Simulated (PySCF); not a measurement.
**A run with a changed setting**

The sound run of [Ac(NH3)3]3+ (singlet; a saddle point, relaxed within its symmetry) uses PySCF 2.14.0, RKS PBE, Ac Stuttgart RSC 1997 with ECP60, N def2-SVP, H def2-SVP; non-relativistic Hamiltonian with scalar-relativistic core potentials where named; density fitting; no spin-orbit coupling, grid (50, 194), threshold 1e-8 and 55 cycles at the relaxed geometry. This run, with dm0 from free metal ions and neutral atoms, differs:

```python
mol = gto.M(atom='''
Ac    -0.00000    -0.00000     0.00000
N      2.65049     0.00060    -0.00000
H      3.10637    -0.46998     0.81279
H      3.10637    -0.46998    -0.81279
H      3.10613     0.93938    -0.00000
N     -1.32576     2.29509    -0.00000
H     -1.14617     2.92518     0.81279
H     -1.14617     2.92518    -0.81279
H     -2.36659     2.22029    -0.00000
N     -1.32472    -2.29569    -0.00000
H     -1.96020    -2.45520     0.81279
H     -1.96020    -2.45520    -0.81279
H     -0.73954    -3.15967    -0.00000''',
    basis={'Ac': 'Stuttgart RSC 1997', 'N': 'def2-SVP', 'H': 'def2-SVP'},
    ecp={'Ac': 'Stuttgart RSC 1997'},
    charge=3, spin=0)
mf = dft.RKS(mol, xc='PBE')
mf.grids.atom_grid = (15, 26)  # f atoms: unpruned
mf = mf.density_fit()  # fitting sets: Ac AutoAux, N def2-universal-JKFIT, H def2-universal-JKFIT
mf.conv_tol = 1e-08; mf.max_cycle = 55
mf.kernel(dm0)
mf.nuc_grad_method().kernel()
```

Q: What was changed, and how did it end?

A: The integration grid was changed. It converged in 10 cycles, -27.152 eV from the sound run, largest force component 15.17 eV/Å. These settings are unsound on purpose: the numbers aren't the compound's.
```
init E= -537.855092157711
cycle= 1 E= -543.312119147276  delta_E= -5.46  |g|= 2.83  |ddm|=  146
cycle= 2 E= -536.783495218503  delta_E= 6.53  |g|=  4.4  |ddm|= 21.9
cycle= 3 E= -544.803218759101  delta_E= -8.02  |g|= 0.802  |ddm|= 24.2
cycle= 4 E= -544.974467677132  delta_E= -0.171  |g|= 0.296  |ddm|= 3.55
cycle= 5 E= -544.990161748631  delta_E= -0.0157  |g|= 0.0427  |ddm|=  7.1
...
cycle= 8 E= -544.990398328024  delta_E= -1.27e-05  |g|= 0.00243  |ddm|= 0.0534
cycle= 9 E= -544.990399440625  delta_E= -1.11e-06  |g|= 0.00018  |ddm|= 0.0173
cycle= 10 E= -544.990399447549  delta_E= -6.92e-09  |g|= 5.15e-05  |ddm|= 0.005
Extra cycle  E= -544.990399446592  delta_E= 9.57e-10  |g|= 8.37e-05  |ddm|= 0.00118
converged SCF energy = -544.990399446592
```

Run from Python with OMP_NUM_THREADS=4; the lines above give its settings. Where DIIS fails, smearing, a level shift and second-order steps follow.
It took 9.3 s on 4 threads of AMD EPYC 7R43 64-Core Processor (Zen 3), with other jobs on the host.
